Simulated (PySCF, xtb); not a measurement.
Al(H)3(HOMe) (CH₇AlO), SMILES OC.[AlH3] (of its parts, which are bonded in the computed structure), neutral, multiplicity 1.

GFN2-xTB in xtb at its own geometry gives an orbital gap of 6.19 eV and a dipole moment of 5.65 D.

Geometry: B3LYP-D3(BJ)/def2-SVP.

**Question.** What does HF/def2-TZVPD (PySCF) give? (The exact figures need the calculation; the answer reports its results.)

**Answer.** gap 11.76 eV (levels -10.57 and 1.19 eV), dipole 5.31 D.
